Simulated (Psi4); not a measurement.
C$_{2}$H$_{3}$S (SMILES [CH-]1CS1), charge -1, singlet, geometry from GFN2-xTB (a gas-phase anion, which may not be bound at this level). Base run: CCSD(T)/def2-SVP (Psi4).

Here is a job for Psi4.
```
memory 2 GB

molecule {
-1 1
C    -0.08006124   -0.81117984   -0.86736060
S    -0.01910505   -0.02765062    0.83476936
C    -0.01840078    0.66796604   -0.83271756
H     0.96693948   -1.19518896   -1.04221518
H     0.86871850    1.27326695   -1.08423864
H    -0.93920506    1.22361479   -1.02938693
}

set {
  basis def2-svp
  freeze_core true
}

energy('ccsd(t)')
print_variables()
```

Variants of this job, named by their change:

```json
[
 {"change": "base", "ΔE vs base (mEh)": "0.000", "MP2 correlation (Eh)": "-0.40691", "basis functions": "61"},
 {"change": "method = qcisd(t)", "ΔE vs base (mEh)": "-0.337", "MP2 correlation (Eh)": "-0.40691", "basis functions": "61"},
 {"change": "method = dlpno-mp2", "ΔE vs base (mEh)": "47.956", "MP2 correlation (Eh)": "-0.40670", "basis functions": "61"},
 {"change": "method = mp2", "ΔE vs base (mEh)": "47.896", "MP2 correlation (Eh)": "-0.40676", "basis functions": "61"},
 {"change": "method = fno-ccsd(t)", "ΔE vs base (mEh)": "0.000", "MP2 correlation (Eh)": "-0.40691", "basis functions": "61"},
 {"change": "method = mp4", "ΔE vs base (mEh)": "0.197", "MP2 correlation (Eh)": "-0.40691", "basis functions": "61"},
 {"change": "method = ccsd", "ΔE vs base (mEh)": "…", "MP2 correlation (Eh)": "-0.40691", "basis functions": "61"},
 {"change": "method = mp3", "ΔE vs base (mEh)": "…", "MP2 correlation (Eh)": "-0.40676", "basis functions": "61"}
]
```

Q: Fill in the missing entries.

A: 
- method = ccsd, ΔE vs base (mEh): 15.818
- method = mp3, ΔE vs base (mEh): 20.646

A gas-phase anion may not be bound at this level; its values then depend on the basis.
